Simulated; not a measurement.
Consider the formal exchange of groups at the Si–N bond: `CN[SiH](O)Br` + `N=C[O][AlH2]` → `O[SiH](Br)[O][AlH2]` + `CNC=N`.

Calculated with an electronic-structure code (gas phase, PBE0-D4/def2-TZVP geometries, no zero-point term in ΔE). CCSD(T)/CBS is the MP2 limit (def2-TZVPP, def2-QZVPP) plus CCSD(T) − MP2 in def2-TZVPP, frozen cores. Functionals use def2-TZVPP. B3LYP here is the variant with VWN-RPA as its local correlation; programs differ in this. For Br outer-core shells are correlated without core-valence functions, which leaves a few kJ/mol of doubt a bond. Scalar relativity is left out up to krypton. Each species was taken in one conformer, which may not be the lowest.

(1) Is it downhill or uphill in electronic energy at CCSD(T)/CBS, and by how much? (An estimate is asked.)

(2) What do these levels give: PBE-D4, PBE0-D4, ωB97X-V, ωB97M-V, B2PLYP, r2SCAN, PBE0, B3LYP, SCS-MP2/def2-TZVPP, CCSD/def2-TZVPP, MP2/CBS(def2), CCSD/CBS(def2)? (An estimate is asked.)

Largest T1 diagnostic among the species: 0.015.

Results:

(1) Computed: Downhill: ΔE = -24.7 kcal/mol.

(2) The calculation gave: PBE-D4 -23.6, PBE0-D4 -24.5, ωB97X-V -24.2, ωB97M-V -24.2, B2PLYP -25.3, r2SCAN -25.4, PBE0 -24.8, B3LYP -25.2, SCS-MP2/def2-TZVPP -24.9, CCSD/def2-TZVPP -24.5, MP2/CBS(def2) -25.9, CCSD/CBS(def2) -25.0 kcal/mol.

In def2-TZVPP, CCSD(T) changes the Hartree–Fock value by +2.1 kcal/mol (the triples alone add +0.3 kcal/mol) and MP2 changes it by +0.9 kcal/mol. From PBE to PBE0 (25 % exact exchange), in def2-TZVPP and without D4, ΔE moves by −0.9 kcal/mol.

Wall-clock times of runs on species here (8 to 11 atoms): PBE-D4/def2-TZVPP single point (4 runs), 2.3 to 4.6 s each on 2 to 4 threads; PBE0-D4/def2-TZVP vibrational analysis (2 runs), 99 s to 1.7 min each on 2 threads. They ran on various AMD EPYC and Arm Neoverse processors. The hosts were shared, and the program was a development build.
